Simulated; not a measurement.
Kinetic energies: the exact non-interacting value of the Kohn-Sham orbitals and orbital-free approximations, as 100 (|E| - |E exact|)/|E exact|, negative where the magnitude is too small. Species: Lu3+ [Xe] 4f14; Ru3+ [Kr] 4d5; Ag [Kr] 4d10 5s1. Method: non-relativistic Kohn-Sham, PBE, spin-polarised, spherical densities, point nucleus; computed with a radial shooting solver on a logarithmic mesh with Libxc functionals. Every spin shell is full or empty, so the densities are truly spherical. Functionals are evaluated on that one density, not self-consistently.

\begin{tabular}{lrrr}
functional & Lu3+ & Ru3+ & Ag \\ \hline
exact (hartree) & 13850.4 & 4439.37 & 5197.38 \\
Thomas-Fermi & -4.86 & -5.49 & -5.39 \\
von Weizsacker & -63.09 & -56.60 & -57.59 \\
TF + vW & +32.05 & +37.91 & +37.02 \\
TF + vW/5 & +2.52 & +3.19 & +3.10 \\
LC94 & -0.04 & +0.08 & +0.08 \\
Pearson & -0.93 & -0.95 & -0.93 \\
LKT & +16.62 & +20.21 & +19.65 \\
PG1 & +12.96 & +15.92 & +15.45 \\
Ernzerhof & -0.53 & -0.36 & -0.39 \\
\end{tabular}

Timing: 3 timed runs behind this took 0.17 to 0.27 s of wall time each, on one thread (processor not recorded).
